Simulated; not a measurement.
A set of 12 reactions (ligand exchange), with CCSD(T)/CBS values in kJ/mol:

| reaction | ΔE |
| --- | --- |
| `[OH][Zn][SiH3]` + HCl → `[SiH3][Zn][Cl]` + H₂O | -100.8 |
| `[SiH3][GaH][SH]` + CH₃NH₂ → `C[NH][GaH][SH]` + SiH₄ | -25.1 |
| `CO[SiH](O)F` + HCl → `CO[SiH](O)Cl` + H–F | 47.2 |
| `[CH3][Zn][PH2]` + `[OH][SbH2]` → `P[O][SbH2]` + `[CH3][ZnH]` | 69.2 |
| `F[Si](Cl)(Cl)Cl` + H₂Se → `Cl[Si](Cl)(Cl)[SeH]` + H–F | 76.3 |
| `C[CH2][Mg][Cl]` + H₂S → `[SH][Mg][Cl]` + `CC` | -158.4 |
| `C[CH2][Mg][Cl]` + `[SiH3]N[SiH3]` → `[SiH3][N]([SiH3])[Mg][Cl]` + `CC` | -126.1 |
| `[BH2][AlH][SbH2]` + CH₃OH → `[BH2][AlH][O]C` + `[SbH3]` | -61.0 |
| `CC[BH][GeH3]` + CH₃SH → `CS[BH][GeH3]` + `CC` | -115.8 |
| `[CH3][Al]([CH3])[NH2]` + `CC(C)S` → `CC(C)[S][Al]([CH3])[CH3]` + NH₃ | -22.1 |
| `C=C(C)B(C)F` + HI → `CB(F)I` + `C=CC` | -50.5 |
| `BBN` + HCl → `BBCl` + NH₃ | 34.3 |

Gas-phase electronic energies from the program, PBE0-D4/def2-TZVP geometries. CCSD(T)/CBS is the MP2 limit (def2-TZVPP, def2-QZVPP) plus CCSD(T) − MP2 in def2-TZVPP, frozen cores. This one scheme is used for every species. DFT in def2-TZVPP. B3LYP here is the variant with VWN-RPA as its local correlation; programs differ in this. Elements past krypton have def2 core potentials. For Ga, Ge, I, Mg, Sb, Se outer-core shells are correlated without core-valence functions, which leaves a few kJ/mol of doubt a bond. Scalar relativity is left out up to krypton. Each species was taken in one conformer, which may not be the lowest.

(1) Give the mean, mean absolute and largest difference (level minus CCSD(T)/CBS, kJ/mol) for: PBE-D4, r2SCAN-D4, PBE0-D4, B3LYP-D4, ωB97X-V, B2PLYP, PBE, r2SCAN, B3LYP, HF/def2-TZVPP, MP2/def2-TZVPP, CCSD(T)/def2-TZVPP, MP2/def2-QZVPP, MP2/CBS(def2). (Estimate.)

The largest T1 diagnostic in the set is 0.016, for `[OH][Zn][SiH3]` (customary mark 0.02).

CCSD(T)/CBS is a level of theory with its own doubt, and the functionals carry their triple-zeta basis error, so these figures describe this set and don't rank the functionals.

Results:

(1) The calculation gave: 
```tsv
level	mean	mean absolute	largest
PBE-D4	2.7	7.2	16.5
r2SCAN-D4	0.5	3.3	9.5
PBE0-D4	1.2	5.3	14.8
B3LYP-D4	1.1	4.6	-10.2
ωB97X-V	1.2	5.0	10.2
B2PLYP	1.5	5.6	13.5
PBE	4.5	7.0	17.7
r2SCAN	0.9	4.0	11.2
B3LYP	4.2	7.4	18.6
HF/def2-TZVPP	-0.6	13.4	34.0
MP2/def2-TZVPP	-2.3	3.5	-9.4
CCSD(T)/def2-TZVPP	1.3	3.8	8.1
MP2/def2-QZVPP	-3.1	3.7	-8.3
MP2/CBS(def2)	-3.6	4.3	-10.2
```

Wall times of runs on species here (2 to 20 atoms): PBE-D4/def2-TZVPP single point (41 runs), 0.2 to 3.6 s each on 2 to 4 threads, plus one NVIDIA H100 GPU for one of the runs; r2SCAN-D4/def2-TZVPP single point (41 runs), 0.45 to 7.5 s each on 2 to 4 threads, plus one NVIDIA H100 GPU for one of the runs; CCSD(T)/def2-TZVPP single point (37 runs), 0.25 s to 9.2 min each on 2 to 4 threads, plus one NVIDIA H100 GPU for 4 of the runs; PBE0-D4/def2-TZVP vibrational analysis (37 runs), 0.8 s to 4.3 min each on 2 to 4 threads. They ran on various AMD EPYC, Arm Neoverse and Intel Xeon processors (where recorded). Some hosts and some GPUs were shared, so the times are rough. The program was a development build.
